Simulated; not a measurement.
Pa XVI, configuration [Xe] 4f14 5d8. Calculated with a radial shooting solver on a logarithmic mesh with Libxc functionals: scalar-relativistic Kohn-Sham, PBEsol, spin-polarised, spherical densities, finite nucleus; open shells are filled with parallel spins first (spin-orbit coupling, left out, can overturn this in heavy ions); Fermi nuclear charge, rms radius 5.6995 fm.

Radial electron density D(r) = 4 pi r^2 rho(r):

r (bohr),D(r) (e/bohr),spin D(r)
0.001624,38.33,-0.000192
0.002114,51.98,-0.000255
0.002775,69.09,-0.000330
0.003642,88.37,-0.000408
0.004743,107.1,-0.000474
0.006225,122.8,-0.000513
0.008171,130.6,-0.000496
0.01073,128.3,-0.000348
0.01397,119.7,0.000269
0.01833,115.3,0.00290
0.02406,128.3,0.0127
0.03133,156.6,0.0423
0.04113,177.6,0.120
0.05398,166.0,0.270
0.07029,142.6,0.454
0.09226,151.3,0.511
0.1211,170.8,0.250
0.1577,140.1,-0.0119
0.207,103.5,0.411
0.2717,118.5,1.04
0.3538,108.3,0.477
0.4643,59.08,0.0716
0.6095,37.47,1.95
0.7936,29.58,3.36
1.042,13.13,2.07
1.367,2.517,0.480
1.78,0.1942,0.0409
2.337,0.003863,0.000841

D(r) has 4 maxima, at r = 0.00878, 0.0431, 0.120, 0.299 bohr, and minima at 0.0176, 0.0761, 0.214 bohr, inside which lie 1.85, 10.87, 30.21 electrons.

Cost: the calculation behind this needed 0.25 s of wall time on one thread (processor not recorded).
